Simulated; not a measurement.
## Nudged elastic band run: CH₅Ga

input.yaml

```yaml
crystal:
  periodic: [false, false, false]
  atoms:
    - { symbol: Ga, position_ang: [0.69804, -0.450938, 0.674589] }
    - { symbol: H, position_ang: [1.988099, -1.191704, 0.147186] }
    - { symbol: C, position_ang: [-0.59767, 0.358706, -0.584704] }
    - { symbol: H, position_ang: [-0.486282, -0.025448, -1.610068] }
    - { symbol: H, position_ang: [0.46335, -0.339862, 2.231947] }
    - { symbol: H, position_ang: [-0.4313, 1.450471, -0.611264] }
    - { symbol: H, position_ang: [-1.634136, 0.198876, -0.247584] }
basis:
  gaussian: { orbitals: def2-SVP }
hamiltonian:
  xc: b3lyp
  dispersion: d4
neb:
  order_check: false
  images: 5
  f_tol: 0.03
  max_iterations: 60
  final_atoms:
    - { symbol: Ga, position_ang: [-0.00752927, -0.19475758, 0.91393702] }
    - { symbol: H, position_ang: [1.73558424, -0.53464588, -0.63662639] }
    - { symbol: C, position_ang: [-1.03248493, 0.72754944, -0.23465098] }
    - { symbol: H, position_ang: [1.25746175, -1.09706648, -0.85398231] }
    - { symbol: H, position_ang: [0.66280819, -1.09446627, 1.96560369] }
    - { symbol: H, position_ang: [-0.69981894, 0.91714897, -1.25844643] }
    - { symbol: H, position_ang: [-1.91592004, 1.2763388, 0.1042674] }
  initial_path:
    images:
      - { positions_ang: [[0.69804, -0.450938, 0.674589], [1.988099, -1.191704, 0.147186], [-0.59767, 0.358706, -0.584704], [-0.486282, -0.025448, -1.610068], [0.46335, -0.339862, 2.231947], [-0.4313, 1.450471, -0.611264], [-1.634136, 0.198876, -0.247584]] }
      - { positions_ang: [[0.59531679, -0.39350644, 0.80310085], [1.73443505, -1.07716467, -0.1304953], [-0.62922606, 0.35985568, -0.57762193], [-0.19330202, -0.15413217, -1.40388521], [0.61195825, -0.40288164, 2.37798301], [-0.43908782, 1.44115121, -0.65807064], [-1.6799932, 0.22677903, -0.41090879]] }
      - { positions_ang: [[0.49259357, -0.33607489, 0.93161271], [1.48077111, -0.96262534, -0.4081766], [-0.66078211, 0.36100537, -0.57053986], [0.09967797, -0.28281635, -1.19770241], [0.7605665, -0.46590128, 2.52401902], [-0.44687563, 1.43183142, -0.70487728], [-1.7258504, 0.25468206, -0.57423358]] }
      - { positions_ang: [[0.38987036, -0.27864333, 1.06012456], [1.22710716, -0.84808601, -0.6858579], [-0.69233817, 0.36215505, -0.56345778], [0.39265795, -0.41150052, -0.99151962], [0.90917475, -0.52892092, 2.67005503], [-0.45466345, 1.42251163, -0.75168392], [-1.7717076, 0.2825851, -0.73755837]] }
      - { positions_ang: [[0.25740382, -0.25068141, 1.01139538], [1.39659952, -0.74360596, -0.66944739], [-0.80572042, 0.48395318, -0.45385552], [0.68092588, -0.64002251, -0.94567385], [0.82705256, -0.71743604, 2.43523791], [-0.53638195, 1.25405741, -0.92060475], [-1.81977842, 0.61383633, -0.45694978]] }
      - { positions_ang: [[0.12493727, -0.22271949, 0.9626662], [1.56609188, -0.63912592, -0.65303689], [-0.91910268, 0.60575131, -0.34425325], [0.96919382, -0.8685445, -0.89982808], [0.74493038, -0.90595116, 2.2004208], [-0.61810044, 1.08560319, -1.08952559], [-1.86784923, 0.94508756, -0.17634119]] }
      - { positions_ang: [[-0.00752927, -0.19475758, 0.91393702], [1.73558424, -0.53464588, -0.63662639], [-1.03248493, 0.72754944, -0.23465098], [1.25746175, -1.09706648, -0.85398231], [0.66280819, -1.09446627, 1.96560369], [-0.69981894, 0.91714897, -1.25844643], [-1.91592004, 1.2763388, 0.1042674]] }
```

Command:

```bash
$ dft run input.yaml --threads 1 --pin off --max-ram 2048MiB --backend cpu --events-out ev --progress --plain --runs-dir out
```

Output, in part (warnings, iteration lines, the closing report on the highest movable image, with atoms numbered from 0):

```
NEB end point (image 0): max|allowed force component| = 1.341e-2 eV/Å (the criterion of neb.relax_end_points is 1.000e-2)
NEB end point (image 6): max|allowed force component| = 2.876e-2 eV/Å (the criterion of neb.relax_end_points is 1.000e-2)
NEB iter   1: max|band force component| = 7.765e0 eV/Å  barrier→ = 4.6101 eV  barrier← = 2.0286 eV  Δτ_max = 0.1984 Å  (176 SCF iters)
NEB iter   2: max|band force component| = 1.629e0 eV/Å  barrier→ = 3.2688 eV  barrier← = 0.6874 eV  Δτ_max = 0.2000 Å  (137 SCF iters)
NEB iter   3: max|band force component| = 1.318e0 eV/Å  barrier→ = 3.1304 eV  barrier← = 0.5489 eV  Δτ_max = 0.1965 Å  (138 SCF iters)
NEB iter   4: max|band force component| = 5.148e-1 eV/Å  barrier→ = 3.0371 eV  barrier← = 0.4556 eV  Δτ_max = 0.1934 Å  (134 SCF iters)
NEB iter   5: max|band force component| = 5.410e-1 eV/Å  barrier→ = 3.2560 eV  barrier← = 0.6745 eV  Δτ_max = 0.0839 Å  (134 SCF iters)
NEB iter   6: max|band force component| = 7.154e-1 eV/Å  barrier→ = 3.1952 eV  barrier← = 0.6137 eV  CI = image 4  Δτ_max = 0.0993 Å  (121 SCF iters)
NEB iter   7: max|band force component| = 5.136e-1 eV/Å  barrier→ = 3.1607 eV  barrier← = 0.5792 eV  CI = image 4  Δτ_max = 0.1007 Å  (122 SCF iters)
NEB iter   8: max|band force component| = 2.742e-1 eV/Å  barrier→ = 3.2249 eV  barrier← = 0.6435 eV  CI = image 4  Δτ_max = 0.0645 Å  (124 SCF iters)
NEB iter   9: max|band force component| = 3.170e-1 eV/Å  barrier→ = 3.2187 eV  barrier← = 0.6372 eV  CI = image 4  Δτ_max = 0.0322 Å  (122 SCF iters)
NEB iter  10: max|band force component| = 1.147e-1 eV/Å  barrier→ = 3.2191 eV  barrier← = 0.6376 eV  CI = image 4  Δτ_max = 0.0644 Å  (117 SCF iters)
NEB iter  11: max|band force component| = 5.430e-1 eV/Å  barrier→ = 3.2157 eV  barrier← = 0.6342 eV  CI = image 4  Δτ_max = 0.0323 Å  (118 SCF iters)
NEB iter  12: max|band force component| = 9.242e-2 eV/Å  barrier→ = 3.2144 eV  barrier← = 0.6329 eV  CI = image 4  Δτ_max = 0.0302 Å  (115 SCF iters)
NEB iter  13: max|band force component| = 3.529e-2 eV/Å  barrier→ = 3.2143 eV  barrier← = 0.6328 eV  CI = image 4  Δτ_max = 0.0135 Å  (110 SCF iters)
NEB iter  14: max|band force component| = 5.551e-2 eV/Å  barrier→ = 3.2142 eV  barrier← = 0.6327 eV  CI = image 4  Δτ_max = 0.0060 Å  (108 SCF iters)
NEB iter  15: max|band force component| = 2.171e-2 eV/Å  barrier→ = 3.2142 eV  barrier← = 0.6327 eV  CI = image 4  Δτ_max = 0.0000 Å  (219 SCF iters)
Total energy: -53486.95573506 eV, -1965.6093685025 hartree
Atom 0 at     0.460727     0.011927     0.962267 Å, force     0.002590     0.000409     0.003576 eV/Å
Atom 1 at     1.430732    -0.536781    -0.495474 Å, force    -0.000249    -0.000392     0.000191 eV/Å
Atom 2 at    -0.777702     0.443938    -0.391121 Å, force    -0.002855     0.000139    -0.003948 eV/Å
Atom 3 at     0.465972    -0.576843    -0.756619 Å, force    -0.000133     0.001219    -0.000890 eV/Å
Atom 4 at     0.666766    -0.954119     2.170576 Å, force    -0.000177    -0.000598     0.000005 eV/Å
Atom 5 at    -0.383363     1.042736    -1.224168 Å, force     0.000763    -0.000787    -0.000065 eV/Å
Atom 6 at    -1.863031     0.569243    -0.265359 Å, force     0.000060     0.000010     0.001131 eV/Å
Dipole moment:     0.017792     0.048028     0.108170 e Å
```

The run converged. Neighbouring images differ by up to 2.0 eV, so the band resolves the path poorly. A vibrational analysis at the climbing image gives one clearly imaginary mode, 1282i cm⁻¹: a first-order saddle point. The orbitals stay closed-shell, which can raise the energy where a bond breaks towards radicals; this wasn't checked here.

Final band (atoms are numbered from 1 in the order of the input):

```
image  path coordinate (Å)  energy (kJ/mol)  Ga1–H2 (Å)  C3–H4 (Å)  H2–H4 (Å)
    0                 0.00              0.0        1.58       1.10       3.25
    1                 0.71              0.0        1.58       1.10       3.31
    2                 1.41             19.3        1.58       1.11       2.69
    3                 2.12            120.7        1.62       1.16       1.81
    4                 2.82            310.1        1.83       1.65       1.00
    5                 3.58            260.2        2.24       2.31       0.78
    6                 4.34            249.1        2.36       2.99       0.77
```

Time of the run: 4.9 min on 1 thread of Arm Neoverse N1, on a shared host, peak memory 0.24 GiB.
